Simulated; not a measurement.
`B/C=C/B` + `CCN` → `BNCC` + `BC=C` at 600 K and 1 bar (ligand exchange at a B–C bond).

Program: an electronic-structure code. Geometries: PBE0-D4/def2-TZVP. ΔE: electronic, gas phase. CBS: MP2 limit from def2 TZ/QZ plus the TZ coupled-cluster correction, frozen cores. Each species was taken in one conformer, which may not be the lowest.

```json
{"species": "`B/C=C/B`", "CCSD(T)/CBS energy (Eh)": "-129.23773", "H − E (kJ/mol)": "245.6", "S (J/(mol·K))": "381.2"}
{"species": "`CCN`", "CCSD(T)/CBS energy (Eh)": "-135.01652", "H − E (kJ/mol)": "286.3", "S (J/(mol·K))": "335.4"}
{"species": "`BNCC`", "CCSD(T)/CBS energy (Eh)": "-160.44809", "H − E (kJ/mol)": "329.4", "S (J/(mol·K))": "380.8"}
{"species": "`BC=C`", "CCSD(T)/CBS energy (Eh)": "-103.86193", "H − E (kJ/mol)": "203.8", "S (J/(mol·K))": "322.8"}
```

H − E and S are ideal-gas, rigid-rotor, harmonic terms from PBE0-D4/def2-TZVP, for one conformer and one mirror image of each species. 1 Eh = 2625.50 kJ/mol, R = 8.31446 J/(mol·K).

Task: By hand: ΔE, ΔH, ΔS and ΔG.

Result: ΔE = (-160.44809) + (-103.86193) − (-129.23773) − (-135.01652) = -0.05577 Eh = -146.4 kJ/mol. Δ(H − E) = 329.4 + 203.8 − 245.6 − 286.3 = 1.3, so ΔH = -145.1 kJ/mol. ΔS = 380.8 + 322.8 − 381.2 − 335.4 = -13.0 J/(mol·K). ΔG = -145.1 − 600 × (-13.0)/1000 = -137.3 kJ/mol.

Task: By hand: the equilibrium constant, and the temperature at which ΔG would vanish if ΔH and ΔS stayed fixed.

Result: log₁₀ K = −ΔG/(RT ln 10) = 12.0. ΔG = 0 at ΔH/ΔS = 11162 K, far beyond where these terms or the molecules hold.

The number of gas molecules stays the same, so ΔS is small and ΔH decides. A doubt of 5 kJ/mol in ΔE shifts log₁₀ K by 0.4 here. Other conformers and mirror images would add mixing entropy, several J/(mol·K) or more a flexible species. These are equilibria of isolated gas molecules and say nothing of rates. Largest T1 diagnostic: 0.012 (customary marks: 0.02 for closed shells, 0.045 for open ones).

Wall-clock times of runs on species here (8 to 12 atoms): PBE0-D4/def2-TZVP relaxation (4 runs), 7.5 to 61 s each; PBE0-D4/def2-TZVP vibrational analysis (4 runs), 47 s to 2.9 min each. They ran on 2 threads of Arm Neoverse V1 (where recorded). Some hosts were shared, so the times are rough. The program was a development build.
